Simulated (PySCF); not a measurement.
# How the electrostatic solvation energy scales with the dielectric constant

System: C$_{2}$H$_{9}$AlN$_{2}$ (SMILES C[NH][AlH][NH]C), singlet, at a GFN2-xTB geometry (such geometries of metal compounds can be far from the true shape). Level: B3LYP/6-31G run with PySCF. Sums are taken with unrounded values, so a last digit can differ.

IEF-PCM at a fixed geometry gives E(solvent) - E(gas) = -3.93 kcal/mol in water (ε = 78.3553). Other solvents: methanol (ε = 32.613), dichloromethane (ε = 8.93), tetrahydrofuran (ε = 7.4257).

Problem. Estimate the other solvents by scaling with f(ε) = (ε - 1)/(2ε + 1) (Onsager, for a dipole).

Solution. f = 0.4905 for water; each estimate is -3.93 × f(ε)/0.4905.
| solvent | f(ε) | estimate (kcal/mol) | IEF-PCM run (kcal/mol) |
|---|---|---|---|
| methanol | 0.4774 | -3.82 | -3.80 |
| dichloromethane | 0.4205 | -3.37 | -3.28 |
| tetrahydrofuran | 0.4054 | -3.25 | -3.14 |
The scaling leaves out higher multipoles, the cavity's shape and the solute's polarisation. Cavity and dispersion terms are in neither column.
